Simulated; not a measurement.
Results of a calculation; reference values are marked as such.
U I, configuration [Rn] 5f4 7s2 (not the ground configuration). Level of theory: Dirac Kohn-Sham, PBE, spin-unpolarised, spherical densities, finite nucleus; open shells fill j = l - 1/2 first; Fermi nuclear charge, rms radius 5.8571 fm (a radial shooting solver on a logarithmic mesh with Libxc functionals).

Normalised radial functions P(r) = r R(r) (large component), r in bohr:

r           5f7/2
0.001981   0.0000
0.002728   0.0000
0.003757   0.0000
0.005215   0.0000
0.007182   0.0000
0.00989    0.0001
0.01362    0.0003
0.01876    0.0009
0.02604    0.0028
0.03586    0.0080
0.04938    0.0215
0.068      0.0530
0.0944     0.1181
0.13       0.2208
0.179      0.3363
0.2465     0.3841
0.3395     0.2590
0.4713    -0.0772
0.6491    -0.4827
0.8939    -0.7560
1.231     -0.7895
1.709     -0.6419
2.353     -0.4409
3.241     -0.2718
4.463     -0.1598
6.146     -0.0882
8.532     -0.0440
11.75     -0.0193

5f7/2 (empty): eigenvalue -0.178 eV, 1 radial node at r = 0.442 bohr, <r> = 1.80 bohr, 90 % of the charge inside 3.15 bohr.

Run time: the calculation behind this took 0.16 s on one thread (processor not recorded).
